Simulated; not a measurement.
The numbers below are computed, except where a source is named.
All-electron atom: Am44+ in [Kr] 4d10 4f5 (the NIST ground configuration). Level of theory: scalar-relativistic Kohn-Sham, BLYP, spin-polarised, spherical densities, finite nucleus; open shells are filled with parallel spins first (spin-orbit coupling, left out, can overturn this in heavy ions); Fermi nuclear charge, rms radius 5.9048 fm (a radial shooting solver on a logarithmic mesh with Libxc functionals).

Normalised radial functions P(r) = r R(r), r in bohr:

r            4p up  4p down  4f down
0.0009653   0.0127   0.0126   0.0000
0.001227    0.0185   0.0185   0.0000
0.00156     0.0271   0.0270   0.0000
0.001983    0.0395   0.0394   0.0000
0.002521    0.0574   0.0573   0.0000
0.003205    0.0832   0.0830   0.0000
0.004074    0.1197   0.1194   0.0000
0.005179    0.1708   0.1704   0.0001
0.006584    0.2408   0.2402   0.0001
0.00837     0.3337   0.3328   0.0003
0.01064     0.4515   0.4504   0.0007
0.01353     0.5916   0.5901   0.0016
0.0172      0.7408   0.7389   0.0038
0.02186     0.8702   0.8679   0.0087
0.02757     0.9290   0.9266   0.0189
0.03505     0.8538   0.8514   0.0411
0.04455     0.5711   0.5693   0.0860
0.05664     0.0559   0.0553   0.1721
0.072      -0.6051  -0.6041   0.3251
0.09153    -1.1655  -1.1626   0.5732
0.1164     -1.2680  -1.2639   0.9292
0.1479     -0.6568  -0.6531   1.3609
0.188       0.5317   0.5328   1.7644
0.239       1.6899   1.6880   1.9779
0.3039      2.1294   2.1281   1.8603
0.3863      1.6950   1.6967   1.4119
0.4911      0.8883   0.8917   0.8210
0.6243      0.2933   0.2956   0.3403
0.7936      0.0560   0.0568   0.0919
1.009       0.0055   0.0056   0.0144

4p up: eigenvalue -2870.9 eV, 2 radial nodes at r = 0.0579, 0.170 bohr, <r> = 0.311 bohr, 90 % of the charge inside 0.445 bohr. 4p down: eigenvalue -2859.9 eV, 2 radial nodes at r = 0.0579, 0.170 bohr, <r> = 0.311 bohr, 90 % of the charge inside 0.445 bohr. 4f down (empty): eigenvalue -2123.7 eV, 0 radial nodes, <r> = 0.293 bohr, 90 % of the charge inside 0.438 bohr.

Timing: the calculation behind this took 0.28 s on one thread (processor not recorded).
